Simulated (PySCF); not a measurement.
**Circular dichroism: `C[C@@H]1OCO[C@@H]1CCl`, C5H9ClO2**

Geometry:
```csv
atom,x (Å),y (Å),z (Å)
C1,-1.517,0.773,0.157
C2,-0.531,0.089,-0.785
O3,-0.863,-1.277,-0.988
C4,-0.146,-2.036,-0.053
O5,0.830,-1.219,0.544
C6,0.903,-0.032,-0.226
C7,1.403,1.097,0.656
Cl8,1.497,2.594,-0.290
H9,-1.458,0.340,1.153
H10,-2.523,0.623,-0.227
H11,-1.314,1.839,0.206
H12,-0.549,0.570,-1.767
H13,-0.801,-2.425,0.743
H14,0.319,-2.882,-0.585
H15,1.601,-0.177,-1.067
H16,2.404,0.866,1.020
H17,0.738,1.271,1.500
```

Method used: TDDFT BHandHLYP/def2-SVPD circular dichroism and optical rotation, one conformer, gas phase (PySCF). Geometry: GFN2-xTB.

The molecule is flexible and this is one conformer; a measurement averages over conformers.

(1) Assign R or S to each stereocentre.

(2) Which excitations and rotatory strengths does the calculation give?

Answers

(1) C2 S, C6 S.

(2) Rotatory strengths R in 10⁻⁴⁰ esu² cm², velocity form and length form (origin at the centre of mass); f in length form.
```tsv
state	E (eV)	λ (nm)	f	R (velocity)	R (length)	main
1	7.76	160	0.013	-5.2	-5.9	HOMO→LUMO 0.67, HOMO→LUMO+2 0.11
2	7.83	158	0.003	-6.5	-6.0	HOMO−2→LUMO+1 0.57, HOMO−2→LUMO 0.12
3	7.88	157	0.008	-2.8	-2.7	HOMO−3→LUMO+1 0.43, HOMO−1→LUMO+1 0.13
4	8.22	151	0.001	-11.9	-12.2	HOMO→LUMO+1 0.34, HOMO−1→LUMO 0.20
5	8.53	145	0.023	-5.5	-5.7	HOMO→LUMO+2 0.36, HOMO→LUMO+3 0.27
6	8.59	144	0.032	-12.7	-12.4	HOMO−1→LUMO 0.37, HOMO→LUMO+4 0.27
7	8.72	142	0.018	+19.0	+18.2	HOMO−2→LUMO 0.23, HOMO→LUMO+2 0.14
8	8.75	142	0.019	-22.0	-20.3	HOMO−2→LUMO 0.21, HOMO→LUMO+2 0.14
```

Among the states computed, the strongest CD band (largest |R|) is state 8. The largest dissymmetry factor in size, g = 4R/(D+G), with D and G the electric and magnetic dipole strengths, is -0.12 for state 4 (velocity form, f = 0.001), among bands with |R| over 0.5. The mirror image has the same energies and oscillator strengths and all R with the opposite sign.

The PySCF run behind this (17 atoms in its input) needed 2.7 min (wall time) on one thread of Arm Neoverse N1, with a peak memory of 1 GiB. The host was shared with other jobs, which can slow a run.
